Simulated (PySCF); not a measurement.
C$_{3}$H$_{12}$BNO (SMILES BO.CN(C)C), singlet, at a GFN2-xTB geometry, atoms displaced at random by about 0.03 Å a coordinate; DF-R2SCAN/STO-3G, gradient in PySCF.

The PySCF input:
```python
from pyscf import gto, scf, dft

mol = gto.Mole()
mol.atom = '''
    B    -1.203256    0.114281    0.671341
    H    -1.600283   -0.970801    0.912586
    H    -1.972919    0.757775   -0.018774
    O    -0.743827    0.751449    1.842174
    H    -0.786738    1.655828    1.797713
    C     1.089163   -0.973194    0.363594
    N     0.139227   -0.171194   -0.377614
    C     0.782381    1.084824   -0.729854
    C    -0.213998   -0.907050   -1.578200
    H     2.046694   -1.059007   -0.209101
    H     0.663495   -1.959908    0.577556
    H     1.377743   -0.548986    1.285816
    H    -0.014693    1.768517   -1.185548
    H     1.653263    0.972997   -1.341783
    H     1.075548    1.580055    0.208413
    H     0.588721   -1.064971   -2.270914
    H    -0.783428   -1.774272   -1.355828
    H    -1.028686   -0.222455   -2.111841
'''
mol.basis = 'sto-3g'
mol.charge = 0
mol.spin = 0
mol.verbose = 4
mol.build()

mf = dft.RKS(mol)
mf.xc = 'r2scan'
mf = mf.density_fit(auxbasis='def2-universal-jkfit')
mf.kernel()
g = mf.nuc_grad_method()
g.auxbasis_response = False
grad = g.kernel()
```

Q: Write the output that PySCF gives for this input, abridged.

A: 
```
PySCF version 2.14.0

[INPUT] verbose = 4
[INPUT] num. atoms = 18
[INPUT] num. electrons = 50
[INPUT] charge = 0
[INPUT] spin (= nelec alpha-beta = 2S) = 0
[INPUT] symmetry False subgroup None
[INPUT] Mole.unit = angstrom
[INPUT] Symbol           X                Y                Z      unit          X                Y                Z       unit  Magmom
[...]
nuclear repulsion = 270.135431722603
number of shells = 30
number of NR pGTOs = 126
number of NR cGTOs = 42
basis = sto-3g
ecp = {}

******** <class 'pyscf.df.df_jk.DFRKS'> ********
method = DFRKS
initial guess = minao
damping factor = 0
level_shift factor = 0
DIIS = <class 'pyscf.scf.diis.CDIIS'>
diis_start_cycle = 1
diis_space = 8
diis_damp = 0
SCF conv_tol = 1e-09
SCF conv_tol_grad = None
SCF max_cycles = 50
direct_scf = False
XC library pyscf.dft.libxc version 7.1.2
    S. Lehtola, C. Steigemann, M. J. T. Oliveira, and M. A. L. Marques,  SoftwareX 7, 1–5 (2018)
XC functionals = r2scan
    J. W. Furness, A. D. Kaplan, J. Ning, J. P. Perdew, and J. Sun,  J. Phys. Chem. Lett. 11, 8208–8215 (2020)
    J. W. Furness, A. D. Kaplan, J. Ning, J. P. Perdew, and J. Sun,  J. Phys. Chem. Lett. 11, 9248–9248 (2020)
    J. W. Furness, A. D. Kaplan, J. Ning, J. P. Perdew, and J. Sun,  J. Phys. Chem. Lett. 11, 8208–8215 (2020)
    J. W. Furness, A. D. Kaplan, J. Ning, J. P. Perdew, and J. Sun,  J. Phys. Chem. Lett. 11, 9248–9248 (2020)
radial grids:
    Treutler-Ahlrichs [JCP 102, 346 (1995); DOI:10.1063/1.469408] (M4) radial grids

becke partition: Becke, JCP 88, 2547 (1988); DOI:10.1063/1.454033
pruning grids: <function nwchem_prune>
grids dens level: 3
symmetrized grids: False
atomic radii adjust function: <function treutler_atomic_radii_adjust>
small_rho_cutoff = 0
Set gradient conv threshold to 3.16228e-05
Initial guess from minao.
tot grids = 202080
init E= -273.108542265641
[...]
cycle= 1 E= -272.641134888354  delta_E= 0.467  |g|= 0.502  |ddm|= 4.86
[...]
cycle= 2 E= -272.552191996097  delta_E= 0.0889  |g|= 0.788  |ddm|= 1.87
[...]
cycle= 3 E= -272.728121298711  delta_E= -0.176  |g|= 0.077  |ddm|= 1.19
[...]
cycle= 4 E= -272.730003781227  delta_E= -0.00188  |g|= 0.0274  |ddm|= 0.151
[...]
cycle= 5 E= -272.730209501263  delta_E= -0.000206  |g|= 0.00781  |ddm|= 0.0423
[...]
cycle= 6 E= -272.730227520787  delta_E= -1.8e-05  |g|= 0.00108  |ddm|= 0.0108
[...]
cycle= 7 E= -272.730227907217  delta_E= -3.86e-07  |g|= 0.000214  |ddm|= 0.00181
[...]
cycle= 8 E= -272.730227921695  delta_E= -1.45e-08  |g|= 4.17e-05  |ddm|= 0.000335
[...]
cycle= 9 E= -272.730227922279  delta_E= -5.84e-10  |g|= 4.07e-06  |ddm|= 6.51e-05
[...]
Extra cycle  E= -272.730227922282  delta_E= -3.52e-12  |g|= 3.75e-06  |ddm|= 1.19e-05
converged SCF energy = -272.730227922282

******** <class 'pyscf.df.grad.rks.Gradients'> for <class 'pyscf.df.df_jk.DFRKS'> ********
unit = Eh/Bohr
grid_response = False
--------------- DFRKS gradients ---------------
         x                y                z
0 B     0.0411437064    -0.0225429626    -0.0064433736
1 H    -0.0057065810     0.0048700325     0.0057766817
2 H    -0.0146541017     0.0090862165    -0.0023289465
3 O    -0.0214424209     0.1551245800    -0.0214298996
4 H     0.0104988554    -0.1430871183     0.0177909572
5 C    -0.0559673436     0.0510543931     0.0054824378
6 N     0.0171224296     0.0009490250    -0.0230822857
7 C     0.0311037706    -0.0764046847    -0.0045268615
8 C     0.0862755603    -0.0572644637     0.0659220534
9 H     0.0112082813     0.0074091362    -0.0002789340
10 H     0.0010301472     0.0033390395     0.0036367554
11 H     0.0019274030    -0.0257155466    -0.0372319234
12 H    -0.0249450705     0.0201734536    -0.0031057806
13 H    -0.0189798632     0.0053602485     0.0211315216
14 H    -0.0020575486     0.0019938845    -0.0031731644
15 H    -0.0235399242     0.0074267237     0.0105370194
16 H     0.0061475157     0.0349371233    -0.0140298816
17 H    -0.0403776785     0.0286987758    -0.0181424976
----------------------------------------------
```
